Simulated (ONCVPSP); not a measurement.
**Fr (Z = 87): excitation energies, all-electron against ONCV**

```json
{
 "Element": "Fr",
 "Generator": "ONCVPSP 4.0.1",
 "Type": "optimised norm-conserving Vanderbilt (ONCV)",
 "Functional": "PBE",
 "Relativity": "scalar-relativistic",
 "Frozen core": "[Xe] 4f14 5d10",
 "Valence charge": "9",
 "Reference configuration": "6s2 6p6 7s1",
 "Partial waves": "6s+7s: rc 2.35 bohr, ncon 5, nbas 9, qcut 4.3 1/bohr, 2 projectors; 6p: rc 2.70 bohr, ncon 4, nbas 7, qcut 4 1/bohr, 2 projectors, debl 1.3 Ha; d scattering state at 0.23 Ha: rc 2.30 bohr, ncon 4, nbas 7, qcut 3.6 1/bohr, 1 projector; f scattering state at 0.4 Ha: rc 2.70 bohr, ncon 4, nbas 9, qcut 3.9 1/bohr, 2 projectors, debl 3.6 Ha",
 "Local potential": "polynomial inside 1.45 bohr (lpopt 4, dvloc0 -1 Ha)",
 "Core correction": "none"
}
```

Energies are relative to the spin-unpolarised reference configuration 6s2 6p6 7s1; without spin polarisation the order of configurations can differ from experiment.

| valence configuration | charge | ΔE all-electron (eV) | error AE − PS (meV) |
| --- | --- | --- | --- |
| 6s2 6p6 7s0 | +1 | 4.035 | +0.3 |
| 6s2 6p6 7s0.5 | +0.5 | 1.534 | 0.0 |
| 6s2 6p6 7s0 7p1 | 0 | 1.607 | +0.6 |
| 6s1 6p6 7s1 | +1 | 33.308 | -11 |

Note: ghosts flagged at negative energy: s at -6.4 eV, f at -289.3 eV; GHOST(+) flagged for p at 66.5 eV. A true bound ghost makes a file unfit for plane-wave use.

Time and hardware: the ONCVPSP run behind this needed 5.1 s (wall time) on one thread (processor not recorded).
